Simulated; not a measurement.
## Nudged elastic band run: BF₂H₅SSi

Input file:

```yaml
crystal:
  periodic: [false, false, false]
  atoms:
    - { symbol: B, position_ang: [-0.661261, -0.630031, -1.039253] }
    - { symbol: Si, position_ang: [1.234011, -0.660657, -0.317996] }
    - { symbol: F, position_ang: [-1.484152, -1.650389, -0.861196] }
    - { symbol: F, position_ang: [-1.105472, 0.363561, -1.796775] }
    - { symbol: H, position_ang: [-0.291164, 1.366812, 2.128082] }
    - { symbol: S, position_ang: [-1.445896, 1.052422, 1.513903] }
    - { symbol: H, position_ang: [1.778192, 0.722087, -0.190143] }
    - { symbol: H, position_ang: [2.136112, -1.424244, -1.231444] }
    - { symbol: H, position_ang: [1.277967, -1.315057, 1.020715] }
    - { symbol: H, position_ang: [-1.43824, 2.175497, 0.774002] }
basis:
  gaussian: { orbitals: "6-31G*" }
hamiltonian:
  xc: pbe0
  dispersion: d4
neb:
  order_check: false
  images: 9
  f_tol: 0.05
  max_iterations: 60
  initial_path: linear
  final_atoms:
    - { symbol: B, position_ang: [-1.78746638, 0.08346978, -0.57708222] }
    - { symbol: Si, position_ang: [1.86797399, -0.56164975, 0.32524522] }
    - { symbol: F, position_ang: [-2.13132934, -1.18325553, -0.69661428] }
    - { symbol: F, position_ang: [-0.81993898, 0.55514455, -1.34764068] }
    - { symbol: H, position_ang: [0.63281777, -0.40883076, 1.14243247] }
    - { symbol: S, position_ang: [-2.65019129, 1.12076122, 0.62199616] }
    - { symbol: H, position_ang: [2.27943725, 0.76456315, -0.20566295] }
    - { symbol: H, position_ang: [1.60589713, -1.49445977, -0.80183171] }
    - { symbol: H, position_ang: [2.95165469, -1.11109888, 1.18465788] }
    - { symbol: H, position_ang: [-1.94875784, 2.23535698, 0.35439511] }
```

Command:

```bash
$ dft run input.yaml --threads 2 --pin off --max-ram 3072MiB --backend cpu --events-out ev --progress --plain --runs-dir out
```

Output, in part (warnings, iteration lines, the closing report on the highest movable image, with atoms numbered from 0):

```
NEB end point (image 0): max|allowed force component| = 7.908e-3 eV/Å (the criterion of neb.relax_end_points is 1.000e-2)
NEB end point (image 10): max|allowed force component| = 2.630e-2 eV/Å (the criterion of neb.relax_end_points is 1.000e-2)
NEB iter   1: max|band force component| = 1.596e1 eV/Å  barrier→ = 6.8024 eV  barrier← = 7.6302 eV  Δτ_max = 0.2000 Å  (282 SCF iters)
NEB iter   2: max|band force component| = 5.935e0 eV/Å  barrier→ = 3.3819 eV  barrier← = 4.2097 eV  Δτ_max = 0.2000 Å  (303 SCF iters)
NEB iter   3: max|band force component| = 5.714e0 eV/Å  barrier→ = 2.3072 eV  barrier← = 3.1350 eV  Δτ_max = 0.2000 Å  (295 SCF iters)
NEB iter   4: max|band force component| = 3.867e0 eV/Å  barrier→ = 1.8617 eV  barrier← = 2.6895 eV  Δτ_max = 0.2000 Å  (254 SCF iters)
NEB iter   5: max|band force component| = 1.407e0 eV/Å  barrier→ = 1.4578 eV  barrier← = 2.2856 eV  Δτ_max = 0.2000 Å  (255 SCF iters)
NEB iter   6: max|band force component| = 1.001e0 eV/Å  barrier→ = 1.1288 eV  barrier← = 1.9566 eV  Δτ_max = 0.1467 Å  (255 SCF iters)
NEB iter   7: max|band force component| = 6.694e-1 eV/Å  barrier→ = 1.0391 eV  barrier← = 1.8669 eV  Δτ_max = 0.1593 Å  (255 SCF iters)
NEB iter   8: max|band force component| = 1.388e0 eV/Å  barrier→ = 0.9713 eV  barrier← = 1.7991 eV  CI = image 5  Δτ_max = 0.1734 Å  (251 SCF iters)
NEB iter   9: max|band force component| = 1.126e0 eV/Å  barrier→ = 1.2810 eV  barrier← = 2.1088 eV  CI = image 5  Δτ_max = 0.1133 Å  (257 SCF iters)
NEB iter  10: max|band force component| = 7.094e-1 eV/Å  barrier→ = 1.2444 eV  barrier← = 2.0722 eV  CI = image 5  Δτ_max = 0.0763 Å  (250 SCF iters)
NEB iter  11: max|band force component| = 9.014e-1 eV/Å  barrier→ = 1.2388 eV  barrier← = 2.0666 eV  CI = image 5  Δτ_max = 0.0384 Å  (258 SCF iters)
NEB iter  12: max|band force component| = 3.537e-1 eV/Å  barrier→ = 1.2352 eV  barrier← = 2.0630 eV  CI = image 5  Δτ_max = 0.0338 Å  (242 SCF iters)
NEB iter  13: max|band force component| = 1.391e-1 eV/Å  barrier→ = 1.2328 eV  barrier← = 2.0606 eV  CI = image 5  Δτ_max = 0.0384 Å  (240 SCF iters)
NEB iter  14: max|band force component| = 9.582e-2 eV/Å  barrier→ = 1.2323 eV  barrier← = 2.0601 eV  CI = image 5  Δτ_max = 0.0349 Å  (234 SCF iters)
NEB iter  15: max|band force component| = 6.031e-2 eV/Å  barrier→ = 1.2321 eV  barrier← = 2.0599 eV  CI = image 5  Δτ_max = 0.0238 Å  (218 SCF iters)
NEB iter  16: max|band force component| = 4.558e-2 eV/Å  barrier→ = 1.2318 eV  barrier← = 2.0596 eV  CI = image 5  Δτ_max = 0.0000 Å  (431 SCF iters)
Total energy: -24891.53510849 eV, -914.7470431485 hartree
Atom 0 at    -0.759065    -0.306876    -0.526245 Å, force     0.004028    -0.008907     0.034834 eV/Å
Atom 1 at     1.328945    -0.336996     0.125004 Å, force    -0.001836    -0.007174    -0.011299 eV/Å
Atom 2 at    -1.193516    -1.579712    -0.501523 Å, force     0.002101     0.000405    -0.012352 eV/Å
Atom 3 at    -0.790838     0.397841    -1.673146 Å, force    -0.001969    -0.001050    -0.010491 eV/Å
Atom 4 at    -0.396166     0.312354     0.710880 Å, force     0.007156     0.004070    -0.000401 eV/Å
Atom 5 at    -1.929391     0.741037     0.923065 Å, force    -0.000883     0.008078    -0.006553 eV/Å
Atom 6 at     1.975171     1.003554     0.130569 Å, force    -0.000700     0.001361     0.002718 eV/Å
Atom 7 at     1.861213    -1.156461    -0.997916 Å, force    -0.003610     0.007635     0.004100 eV/Å
Atom 8 at     1.575938    -1.023929     1.421077 Å, force    -0.001204    -0.002802    -0.001093 eV/Å
Atom 9 at    -1.672195     1.949190     0.388131 Å, force    -0.003083    -0.001616     0.000538 eV/Å
Dipole moment:     0.255036     0.289485     0.160342 e Å
```

It converged. Neighbouring images differ by up to 1.2 eV, so the band resolves the path poorly. Another band between the same ends (9 images) ends at a top of the same energy, where a vibrational analysis finds 1 clearly imaginary mode. The orbitals stay closed-shell, which can raise the energy where a bond breaks towards radicals; this wasn't checked here.

Final band (atoms are numbered from 1 in the order of the input):

```csv
image,path coordinate (Å),energy (kcal/mol),B1–Si2 (Å),H5–S6 (Å),B1–S6 (Å)
0,0.00,0.0,2.03,1.35,3.16
1,0.50,0.6,2.03,1.34,3.05
2,1.00,2.8,2.04,1.34,3.13
3,1.50,6.2,2.04,1.35,2.97
4,2.00,15.4,2.05,1.38,2.56
5,2.50,28.4,2.19,1.61,2.14
6,3.17,0.1,2.61,2.20,1.88
7,3.84,-13.2,3.10,2.59,1.82
8,4.51,-17.8,3.47,2.93,1.81
9,5.18,-18.9,3.70,3.33,1.81
10,5.85,-19.1,3.82,3.66,1.81
```

Time of the run: 4.6 min on 2 threads of Intel(R) Xeon(R) Platinum 8488C (Sapphire Rapids), on a shared host, peak memory 0.22 GiB.
